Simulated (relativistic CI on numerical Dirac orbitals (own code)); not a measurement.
Radial Dirac CI calculation of K14+.

Command:

```sh
python run_levels.py task.json out
```

Input:

```
atom K  Z=19  charge=14  electrons=5
nucleus A=39  rms_radius_fm=4.4654
hamiltonian dirac-coulomb  breit=on  qed=on  c_scale=1
orbitals kli  potential=per-configuration
slater_scale 0.6
correlation none
mixing on
grid step=0.0125 r_max=6.9
scf mixing=0.4 start=green max_iterations=150 tolerance=1e-05 node_fill=0.05
configurations
  [He] 2s2 2p
end
```

Output:

```
SCF 1: [He] 2s2 2p
 iter      energy (Ha)   residual   last orbital (Ha)
    1      -454.452047   1.37e+00    -38.86844
    2      -455.387714   8.06e-01    -35.70720
    3      -455.883409   2.75e-02    -31.73325
    4      -455.883342   2.19e-02    -31.69545
    5      -455.883720   6.87e-05    -31.55480
    6      -455.883720   5.49e-05    -31.55489
    7      -455.883721   1.07e-06    -31.55523
orbital energies (Ha): 1s -156.2009  2s -33.3925  2p1/2 -31.7041  2p3/2 -31.5552
configuration averages (Ha): Dirac-Coulomb, Breit, QED
  2p                            -455.883721    0.111821    0.106860
levels: no., configuration, term, J, E (cm-1), weight
   1 2p                     2P*  1/2              0.0  1.00
   2 2p                     2P*  3/2          29742.3  1.00
lowest total energy -455.755384 Ha
end: converged
```

Against the reference input this run has: SCF tolerance 1e-05, nuclear radius 4.4654 fm, Slater scale 0.6. The reference run ends at -455.755958 Ha with Breit and QED terms. With a changed speed of light or nuclear radius the levels are not those of the real ion, and the QED model is not rescaled.
